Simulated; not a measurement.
Db9+, configuration [Rn] 5f10. All-electron calculation, scalar-relativistic Kohn-Sham, OLYP, spin-polarised, spherical densities, finite nucleus; open shells are filled with parallel spins first (spin-orbit coupling, left out, can overturn this in heavy ions); Fermi nuclear charge, rms radius 5.96 fm (estimated from 0.836 A^(1/3) + 0.57 fm). Program: a radial shooting solver on a logarithmic mesh with Libxc functionals.

Local quantities along the radius. ELF = 1/(1 + alpha^2) is the electron localisation function; alpha = (tau - tau_W)/tau_unif compares the Pauli kinetic energy density with that of the uniform gas (summed over spins); 4 pi r^2 rho is in e/bohr; r v_xc is r times the local exchange-correlation potential of spin up (hartree bohr). tau is taken from the large components.

| r (bohr) | ELF | alpha | 4 pi r^2 rho | r v_xc |
|---|---|---|---|---|
| 0.0008561 | 1.000 | 0.01707 | 38.70 | -0.1676 |
| 0.0009966 | 1.000 | 0.01889 | 45.79 | -0.1789 |
| 0.001151 | 1.000 | 0.02098 | 53.43 | -0.1923 |
| 0.001329 | 0.999 | 0.02354 | 61.99 | -0.2081 |
| 0.001547 | 0.999 | 0.02689 | 72.02 | -0.2272 |
| 0.001787 | 0.999 | 0.03089 | 82.39 | -0.2473 |
| 0.002064 | 0.999 | 0.03599 | 93.47 | -0.2691 |
| 0.002384 | 0.998 | 0.04261 | 105.0 | -0.2925 |
| 0.002775 | 0.997 | 0.05191 | 117.4 | -0.3185 |
| 0.003205 | 0.996 | 0.06388 | 128.8 | -0.3441 |
| 0.003701 | 0.994 | 0.08039 | 139.3 | -0.3701 |
| 0.004309 | 0.989 | 0.1052 | 148.7 | -0.3973 |
| 0.004976 | 0.981 | 0.1396 | 155.4 | -0.4221 |
| 0.005747 | 0.965 | 0.1903 | 159.2 | -0.4449 |
| 0.00669 | 0.931 | 0.2715 | 159.7 | -0.4654 |
| 0.007726 | 0.869 | 0.3888 | 157.0 | -0.4801 |
| 0.008923 | 0.760 | 0.5619 | 151.7 | -0.4891 |
| 0.01039 | 0.600 | 0.8164 | 144.7 | -0.4926 |
| 0.012 | 0.452 | 1.101 | 139.1 | -0.4945 |
| 0.01385 | 0.358 | 1.339 | 136.7 | -0.5076 |
| 0.01613 | 0.337 | 1.401 | 140.4 | -0.5507 |
| 0.01863 | 0.392 | 1.245 | 151.0 | -0.6135 |
| 0.02151 | 0.505 | 0.9908 | 167.9 | -0.6811 |
| 0.02504 | 0.637 | 0.7551 | 188.9 | -0.7529 |
| 0.02892 | 0.723 | 0.6193 | 206.2 | -0.8186 |
| 0.0334 | 0.751 | 0.5756 | 215.1 | -0.8750 |
| 0.03889 | 0.711 | 0.6371 | 211.3 | -0.9147 |
| 0.04491 | 0.597 | 0.8221 | 197.0 | -0.9260 |
| 0.05186 | 0.442 | 1.124 | 180.0 | -0.9209 |
| 0.0599 | 0.352 | 1.357 | 170.7 | -0.9440 |
| 0.06973 | 0.393 | 1.242 | 176.9 | -1.025 |
| 0.08053 | 0.535 | 0.9315 | 194.8 | -1.121 |
| 0.093 | 0.664 | 0.7114 | 210.5 | -1.215 |
| 0.1083 | 0.695 | 0.6629 | 208.2 | -1.282 |
| 0.125 | 0.598 | 0.8200 | 184.8 | -1.288 |
| 0.1444 | 0.412 | 1.195 | 155.2 | -1.246 |
| 0.1681 | 0.329 | 1.430 | 139.9 | -1.271 |
| 0.1942 | 0.451 | 1.103 | 147.3 | -1.379 |
| 0.2242 | 0.636 | 0.7572 | 160.5 | -1.495 |
| 0.261 | 0.710 | 0.6398 | 155.5 | -1.569 |
| 0.3015 | 0.641 | 0.7487 | 126.7 | -1.543 |
| 0.3482 | 0.440 | 1.129 | 90.64 | -1.405 |
| 0.4053 | 0.296 | 1.541 | 66.40 | -1.307 |
| 0.4681 | 0.404 | 1.214 | 60.74 | -1.397 |
| 0.5406 | 0.594 | 0.8276 | 60.81 | -1.496 |
| 0.6293 | 0.633 | 0.7609 | 55.72 | -1.555 |
| 0.7268 | 0.560 | 0.8870 | 45.34 | -1.538 |
| 0.8394 | 0.479 | 1.044 | 34.39 | -1.476 |
| 0.9771 | 0.472 | 1.057 | 25.26 | -1.408 |
| 1.128 | 0.532 | 0.9370 | 18.38 | -1.344 |
| 1.303 | 0.581 | 0.8490 | 12.16 | -1.240 |
| 1.505 | 0.554 | 0.8980 | 6.788 | -0.9987 |
| 1.752 | 0.410 | 1.199 | 2.883 | -0.6124 |
| 2.024 | 0.207 | 1.957 | 0.9991 | -0.5719 |
| 2.337 | 0.060 | 3.942 | 0.2650 | -0.7931 |
| 2.721 | 0.009 | 10.73 | 0.04553 | -0.8311 |
| 3.142 | 0.001 | 37.51 | 0.005565 | -0.3779 |
| 3.629 | 0.000 | 182.5 | 0.0004207 | -0.1336 |

On this mesh the ELF has minima near r = 0.016, 0.060, 0.17, 0.41, 0.98 bohr, which separate the shells, and maxima near 0.033 (0.75), 0.11 (0.69), 0.26 (0.71), 0.63 (0.63), 1.3 (0.58).

Time and hardware: the run behind this needed 0.34 s (wall time) on one thread of Arm Neoverse V2. The host was shared with other jobs, which can slow a run.
